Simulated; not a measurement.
Neutral darmstadtium inside a hard spherical wall (all orbitals vanish at R), configuration held at [Rn] 5f14 6d9 7s1 and not refilled when levels cross. Calculated with a radial shooting solver on a logarithmic mesh with Libxc functionals: scalar-relativistic Kohn-Sham, LDA (Slater exchange, VWN5 correlation), spin-unpolarised, spherical densities, finite nucleus; Fermi nuclear charge, rms radius 6.05 fm (estimated from 0.836 A^(1/3) + 0.57 fm). Eigenvalues in eV, with the zero of energy where the potential of the charges vanishes at infinity; a dash marks a level that is unbound or too diffuse for the functional's potential to be trusted. A positive occupied level is held by the wall or, in an anion where self-interaction has pushed it up, behind a barrier. The pressure on the wall is -dE/dV.

| R (bohr) | E (hartree) | kinetic (hartree) | e(5f) | e(6p) | e(7s) | e(6d) | e(7p, empty) | e(7d, empty) | pressure (GPa) |
|---|---|---|---|---|---|---|---|---|---|
| free | -44653.2823 | 58150.399 | -55.862 | -53.017 | -8.243 | -5.952 | -0.970 | - | 0 |
| 20 | -44653.2823 | 58150.399 | -55.862 | -53.017 | -8.243 | -5.952 | -0.970 | 0.966 | < 0.0001 |
| 15 | -44653.2823 | 58150.399 | -55.862 | -53.017 | -8.242 | -5.952 | -0.963 | 1.528 | < 0.0001 |
| 12 | -44653.2823 | 58150.399 | -55.862 | -53.017 | -8.242 | -5.951 | -0.932 | 2.216 | < 0.0001 |
| 10 | -44653.2822 | 58150.400 | -55.856 | -53.011 | -8.237 | -5.946 | -0.841 | 3.110 | 0.00219 |
| 7 | -44653.2775 | 58150.444 | -55.620 | -52.783 | -8.051 | -5.743 | 0.024 | 6.903 | 0.331 |
| 5 | -44653.1915 | 58151.015 | -53.620 | -50.895 | -6.287 | -4.052 | 4.099 | 17.144 | 12.8 |
| 4 | -44652.8528 | 58152.803 | -49.241 | -46.905 | -1.758 | -0.271 | 12.408 | 33.063 | 101 |
| 3.5 | -44652.3015 | 58155.387 | -44.499 | -42.722 | 4.035 | 4.057 | 22.218 | 49.401 | 318 |
| 2 | -44633.1771 | 58234.518 | 12.989 | 10.566 | 123.58 | 73.709 | 190.05 | 266.37 | 29600 |
| 1.5 | -44570.8977 | 58469.689 | 100.83 | 120.92 | 383.76 | 219.69 | 507.09 | 626.73 | 271000 |

Timing: 11 timed runs behind this took 0.16 to 0.21 s of wall time each (median 0.18 s), on one thread (processor not recorded).
